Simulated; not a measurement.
Species: Ra. Configuration: [Rn] 7s2.

Calculated with a radial shooting solver on a logarithmic mesh with Libxc functionals: Dirac Kohn-Sham, BLYP, spin-unpolarised, spherical densities, finite nucleus; Fermi nuclear charge, rms radius 5.7211 fm.

Energy parts (eV):
| part | energy |
|---|---|
| total | -681371.24 |
| kinetic | 815321.16 |
| electron-nucleus | -1741802.54 |
| Hartree | 257157.67 |
| exchange-correlation | -12047.52 |

Orbitals (lengths in bohr, moments of r in powers of bohr; <r^-3> diverges for s and p1/2; r(90%) holds 90 % of the orbital's charge):
\begin{tabular}{lrrrrr}
orbital & occ. & eigenvalue (eV) & <r^4> & <r^-3> & r(90%) \\ \hline
1s1/2 & 2 & -103908.6 & 2.477e-07 & - & 0.0269 \\
2s1/2 & 2 & -19078.03 & 0.00003436 & - & 0.0953 \\
2p1/2 & 2 & -18384.03 & 0.00001987 & - & 0.0829 \\
2p3/2 & 4 & -15308.29 & 0.00003508 & 30090 & 0.0957 \\
3s1/2 & 2 & -4731.009 & 0.001227 & - & 0.232 \\
3p1/2 & 2 & -4412.699 & 0.001048 & - & 0.224 \\
3p3/2 & 4 & -3712.624 & 0.001588 & 7320 & 0.248 \\
3d3/2 & 4 & -3194.758 & 0.001019 & 1296 & 0.223 \\
3d5/2 & 6 & -3049.550 & 0.001150 & 1022 & 0.229 \\
4s1/2 & 2 & -1159.768 & 0.02564 & - & 0.493 \\
4p1/2 & 2 & -1017.805 & 0.02642 & - & 0.498 \\
4p3/2 & 4 & -839.5605 & 0.03884 & 1879 & 0.548 \\
4d3/2 & 4 & -609.6043 & 0.04219 & 308.3 & 0.561 \\
4d5/2 & 6 & -576.4924 & 0.04708 & 237.0 & 0.577 \\
4f5/2 & 6 & -275.4546 & 0.05621 & 56.30 & 0.602 \\
4f7/2 & 8 & -267.2230 & 0.05939 & 52.97 & 0.610 \\
5s1/2 & 2 & -240.7441 & 0.5086 & - & 1.04 \\
5p1/2 & 2 & -187.8469 & 0.6333 & - & 1.10 \\
5p3/2 & 4 & -148.6971 & 0.9497 & 410.0 & 1.21 \\
5d3/2 & 4 & -71.7741 & 1.850 & 52.69 & 1.44 \\
5d5/2 & 6 & -66.2226 & 2.104 & 39.86 & 1.48 \\
6s1/2 & 2 & -34.4662 & 14.47 & - & 2.40 \\
6p1/2 & 2 & -20.4838 & 26.21 & - & 2.78 \\
6p3/2 & 4 & -14.8539 & 44.82 & 56.48 & 3.18 \\
7s1/2 & 2 & -3.1306 & 1016 & - & 6.97 \\
6d3/2 & 0 & -1.2924 & 980.7 & 2.300 & 6.80 \\
7p1/2 & 0 & -1.1497 & 3893 & - & 9.73 \\
6d5/2 & 0 & -1.0632 & 1327 & 1.582 & 7.33 \\
7p3/2 & 0 & -0.7932 & 7181 & 3.537 & 11.3 \\
\end{tabular}

The highest occupied level is 7s1/2 at -3.131 eV. The electron density at the nucleus is 4.436e+06 e/bohr^3. The density falls to 0.001 e/bohr^3 at r = 5.50 bohr. Summed over all electrons, <r^2> = 110.2 bohr^2, which gives a Langevin (diamagnetic) susceptibility term of -87.3 x 10^-6 cm^3/mol.

The calculation behind this took 0.2 s of wall time on one thread (processor not recorded).
